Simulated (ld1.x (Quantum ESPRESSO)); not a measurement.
# What the settings do to the RRKJ potential of promethium (Pm)

Base potential:

Pm (Z = 61), norm-conserving RRKJ (Kleinman–Bylander form), made with ld1.x (Quantum ESPRESSO) 7.5 (PBEsol, fully relativistic). Core [Kr] 4d10, reference 4f5 5s2 5p6 5d0 6s2 6p0. Waves: 5s (bound): rc 2.25 bohr; 5p (bound): rc 2.00 bohr; 5d (bound, empty): rc 2.40 bohr; 4f (bound): rc 1.70 bohr. Local part: all-electron potential smoothed inside 1.65 bohr (lloc = -2). Core correction: a·sin(br)/r model core, default radius (core density twice the valence density). rho0 = 0.005.

Open shells are filled in proportion to 2j + 1 (rel_dist='average').

Occupied shells without a wave of their own: 6s. They enter only through the test configuration that unscreens the potential, and ld1.x also counts them in the model core charge.

All-electron outer shells of the reference configuration (PBEsol, scalar-relativistic, ld1.x):

```json
{"shell": "4p", "level (eV)": "-236.42", "outermost node (bohr)": "0.31", "outermost maximum (bohr)": "0.58"}
{"shell": "4d", "level (eV)": "-122.65", "outermost node (bohr)": "0.29", "outermost maximum (bohr)": "0.60"}
{"shell": "5s", "level (eV)": "-41.90", "outermost node (bohr)": "0.70", "outermost maximum (bohr)": "1.29"}
{"shell": "5p", "level (eV)": "-22.68", "outermost node (bohr)": "0.75", "outermost maximum (bohr)": "1.46"}
{"shell": "6s", "level (eV)": "-3.56", "outermost node (bohr)": "1.73", "outermost maximum (bohr)": "3.72"}
{"shell": "4f", "level (eV)": "-2.19", "outermost node (bohr)": "–", "outermost maximum (bohr)": "0.64"}
{"shell": "5d", "level (eV)": "-1.82", "outermost node (bohr)": "0.86", "outermost maximum (bohr)": "2.20"}
{"shell": "6p", "level (eV)": "-1.20", "outermost node (bohr)": "2.09", "outermost maximum (bohr)": "4.96"}
```

Cutoffs, loose and tight: the cutoffs (Ry, on a coarse ladder) from which the occupation-weighted sum of valence levels, in a spherical-Bessel basis at the reference potential, stays within 10 and 1 mRy of its value at 400 Ry. They do not see the model core or the augmentation charge, which bear on the density cutoff. Test errors are all-electron minus pseudo excitation energies from the reference, over the configurations 4f5 5s2 5p6 5d0 6s1 6p0; 4f5 5s2 5p6 5d0 6s0 6p0; 4f4 5s2 5p6 5d0 6s0 6p0; 4f5 5s2 5p6 5d0 6s0 6p1; 4f5 5s2 5p6 5d0.5 6s1.5 6p0; 4f5 5s2 5p6 5d0 6s1.5 6p0; 4f4 5s2 5p6 5d0 6s2 6p0. A dash means not determined; rows that change the core or the reference have their own tests.

With those shells counted twice in exchange and correlation these files are broken, and their errors move erratically; no question is asked of them.

Cutoffs are not given where the Bessel-basis levels miss the radial ones by over 6 mRy, ghosts where they miss by over 20 mRy; a channel whose overlap is not positive is not tested.

The default core radius of the base comes out at 0.95 bohr.

| change | outcome | cutoff, loose | cutoff, tight | bound ghosts | largest test error (meV) |
| --- | --- | --- | --- | --- | --- |
| base | generated | – | – | not determined | -1014 |
| core correction a·sin(br)/r model core inside 1.00 bohr | generated | – | – | not determined | -1012 |
| scalar-relativistic | generated | 80 Ry | 120 Ry | none | -973 |
| wave 5p (bound): rc 2.00 bohr becomes 5p (bound): rc 1.48 bohr | failed: compute_phi: phi has nodes before r_c | – | – | – | – |
| wave 5s (bound): rc 2.25 bohr becomes 5s (bound): rc 1.48 bohr | generated | – | – | not determined | -755 |
| functional PBE | generated | – | – | not determined | -825 |
| wave 4f (bound): rc 1.70 bohr becomes 4f (bound): rc 1.42 bohr | generated | – | – | not determined | -1243 |
| all radii but the core radius scaled by about 0.76 (s 1.72, p 1.52, d 1.84, f 1.30 bohr); local potential all-electron potential smoothed inside 1.26 bohr (lloc = -2) | failed: compute_phi: phi has nodes before r_c | – | – | – | – |
| local potential all-electron potential smoothed inside 1.40 bohr (lloc = -2) | generated, misses its reference levels by 0.18 eV | – | – | not determined | -1841 |
| wave 5d (bound): rc 2.40 bohr becomes 5d (bound): rc 2.26 bohr | generated | – | – | not determined | -1014 |

Time and hardware: 10 timed runs behind this (2 unconverged or failed) lasted 0.21 to 3.1 s of wall time each (median 3 s), on one thread (processor not recorded).
